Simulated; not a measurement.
Gd III, 62 electrons, occupied as [Kr] 4d10 4f7 5s2 5p5.5 5d1.5 (fractional occupations, a model configuration).

Method: scalar-relativistic Kohn-Sham, BLYP, spin-unpolarised, spherical densities, finite nucleus; Fermi nuclear charge, rms radius 5.1569 fm; computed with a radial shooting solver on a logarithmic mesh with Libxc functionals.

Energy parts (hartree):
| part | energy |
|---|---|
| total | -11269.9155 |
| kinetic | 12100.2129 |
| electron-nucleus | -27454.3454 |
| Hartree | 4333.1385 |
| exchange-correlation | -248.9215 |

Orbitals (lengths in bohr, moments of r in powers of bohr; <r^-3> diverges for s and p1/2; r(max) is where P^2 peaks):
orbital	occ.	eigenvalue (hartree)	r(max)	<r^2>	<r^-3>
1s	2	-1841.755	0.01392	0.0006549	-
2s	2	-304.5782	0.07901	0.01028	-
2p	6	-271.1460	0.06394	0.008280	11430
3s	2	-67.94470	0.2243	0.06825	-
3p	6	-57.58563	0.2200	0.06842	2397
3d	10	-43.89863	0.1800	0.05748	323.4
4s	2	-14.12219	0.5155	0.3450	-
4p	6	-10.70704	0.5379	0.3895	535.4
4d	10	-5.98093	0.5586	0.4691	60.41
5s	2	-2.37214	1.193	1.978	-
5p	5.5	-1.53793	1.349	2.704	74.73
4f	7	-0.87071	0.5663	0.9537	8.157
5d	1.5	-0.57989	1.868	6.406	3.958
6s	0	-0.57019	3.035	12.60	-
6p	0	-0.40766	3.702	18.70	10.02

The highest occupied level is 5d at -15.780 eV. The density falls to 0.001 e/bohr^3 at r = 3.83 bohr. Summed over all electrons, <r^2> = 44.02 bohr^2, which gives a Langevin (diamagnetic) susceptibility term of -34.9 x 10^-6 cm^3/mol.

The calculation behind this took 0.17 s of wall time on one thread (processor not recorded).
